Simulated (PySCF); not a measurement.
C4H6BNO, SMILES C1=NC(C)=CB1O. Heavy atoms are numbered as in [CH3:1][C:2]1=[CH:3][B:4]([OH:5])[CH:6]=[N:7]1. Hydrogens are named by the atom that carries them.

Geometry optimised at PBE-D3(BJ)/def2-SVP. The structure was generated by enumeration, and PubChem lists no compound with its InChIKey, so it may never have been made. The values are those of a single conformer.

All values below come from PBE/def2-TZVP run with PySCF.

ESP charges are fitted to the potential on shells at 1.4 to 2.0 van der Waals radii. Atomic charges (e), one atom of each kind:

```json
[
 {"atom": "C1 (CH3)", "Löwdin": "-0.27", "IAO": "-0.44", "meta-Löwdin": "…", "ESP fit": "-0.85"},
 {"atom": "C2", "Löwdin": "-0.17", "IAO": "0.18", "meta-Löwdin": "0.17", "ESP fit": "0.85"},
 {"atom": "C3 (CH)", "Löwdin": "-0.10", "IAO": "-0.39", "meta-Löwdin": "-0.32", "ESP fit": "-0.84"},
 {"atom": "B4", "Löwdin": "-0.67", "IAO": "0.31", "meta-Löwdin": "0.24", "ESP fit": "0.53"},
 {"atom": "O5 (OH)", "Löwdin": "0.24", "IAO": "-0.46", "meta-Löwdin": "-0.43", "ESP fit": "-0.65"},
 {"atom": "C6 (CH)", "Löwdin": "-0.11", "IAO": "-0.09", "meta-Löwdin": "-0.06", "ESP fit": "0.10"},
 {"atom": "N7", "Löwdin": "0.16", "IAO": "-0.27", "meta-Löwdin": "…", "ESP fit": "-0.58"},
 {"atom": "H on C1", "Löwdin": "0.14", "IAO": "0.17", "meta-Löwdin": "…", "ESP fit": "0.23"},
 {"atom": "H on C3", "Löwdin": "0.14", "IAO": "0.15", "meta-Löwdin": "…", "ESP fit": "0.23"},
 {"atom": "H on O5", "Löwdin": "0.22", "IAO": "0.37", "meta-Löwdin": "…", "ESP fit": "0.46"},
 {"atom": "H on C6", "Löwdin": "0.14", "IAO": "0.15", "meta-Löwdin": "0.12", "ESP fit": "0.09"}
]
```

Question: What belongs in the gaps? (Estimate from the structure and the level; the computed values follow.)

Answer: 
- C1 (CH3), meta-Löwdin: -0.35
- N7, meta-Löwdin: -0.24
- H on C1, meta-Löwdin: 0.14
- H on C3, meta-Löwdin: 0.12
- H on O5, meta-Löwdin: 0.35

Computed Mayer and Wiberg (Löwdin basis) orders of the bonds:
| bond | Mayer | Wiberg |
|---|---|---|
| C1–C2 | 0.99 | 1.30 |
| C2–C3 | 1.77 | 1.77 |
| C3–B4 | 1.05 | 1.21 |
| B4–O5 | 1.43 | 2.05 |
| B4–C6 | 0.97 | 1.07 |
| C2–N7 | 1.00 | 1.21 |
| C6–N7 | 1.92 | 2.19 |
